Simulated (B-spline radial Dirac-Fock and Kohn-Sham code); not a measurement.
Scattering functions of Fm⁴⁶⁺

System: fermium as Fm⁴⁶⁺, [Kr] 4d10 4f8.

The run's input, task.json:

```json
{"items": [{
  "Z": 100,
  "q": 46,
  "cfg": [[1, 0, 2], [2, 0, 2], [2, 1, 6], [3, 0, 2], [3, 1, 6], [3, 2, 10], [4, 0, 2], [4, 1, 6], [4, 2, 10], [4, 3, 8]],
  "A": 257,
  "rrms": 5.8852,
  "do": ["scatter"],
  "s": [0.0, 0.04, 0.05, 0.07, 0.08, 0.1, 0.13, 0.16, 0.2, 0.25, 0.31, 0.39, 0.49, 0.61, 0.76, 0.94, 1.18, 1.47, 1.84, 2.3, 2.87, 3.58, 4.47],
  "pz": [0, 0.1, 0.2, 0.3, 0.4, 0.5, 0.6, 0.8, 1.0, 1.2, 1.4, 1.6, 1.8, 2.0, 2.5, 3.0, 4.0, 5.0, 7.0, 10.0, 15.0, 20.0, 30.0, 40.0, 60.0, 100.0],
  "hv_scatter": [1000, 2000, 8047.8, 10000, 30000, 50000, 500000, 1000000]
}]}
```

Launch: `python xray_run.py task.json out`

Model: Dirac-Fock densities. Program: a B-spline atomic structure program. f₀ is the Fourier transform of the spherical electron density, S the Waller-Hartree incoherent function, and s = sin θ/λ. The electron scattering factor follows from the Mott-Bethe formula f_e = 0.023934 Å⁻¹·(Z − f₀)/s².

| s (Å⁻¹) | f₀ | S | f_e (Å) |
| --- | --- | --- | --- |
| 0 | 54.000 | 0.000 | – |
| 0.04 | 53.967 | 0.024 | 688.596 |
| 0.05 | 53.949 | 0.038 | 440.879 |
| 0.07 | 53.899 | 0.073 | 225.179 |
| 0.08 | 53.868 | 0.096 | 172.518 |
| 0.1 | 53.794 | 0.150 | 110.588 |
| 0.13 | 53.653 | 0.252 | 65.637 |
| 0.16 | 53.476 | 0.381 | 43.496 |
| 0.2 | 53.185 | 0.592 | 28.012 |
| 0.25 | 52.734 | 0.916 | 18.100 |
| 0.31 | 52.071 | 1.391 | 11.937 |
| 0.39 | 50.994 | 2.155 | 7.711 |
| 0.49 | 49.367 | 3.293 | 5.047 |
| 0.61 | 47.070 | 4.868 | 3.405 |
| 0.76 | 43.811 | 7.046 | 2.328 |
| 0.94 | 39.586 | 9.787 | 1.636 |
| 1.18 | 33.935 | 13.373 | 1.136 |
| 1.47 | 27.816 | 17.333 | 0.800 |
| 1.84 | 21.871 | 21.729 | 0.552 |
| 2.3 | 17.296 | 26.409 | 0.374 |
| 2.87 | 14.220 | 31.231 | 0.249 |
| 3.58 | 11.644 | 35.786 | 0.165 |
| 4.47 | 8.849 | 39.741 | 0.109 |

f₀ starts at the number of electrons, 54, and has fallen to half at s ≈ 1.52 Å⁻¹. The sum of ⟨r²⟩ over the electrons is 2.797 bohr². For an ion f_e diverges as s goes to zero, because of the net charge.

Values without a named source are computed, but for edge energies of neutral atoms, which are taken from tables.
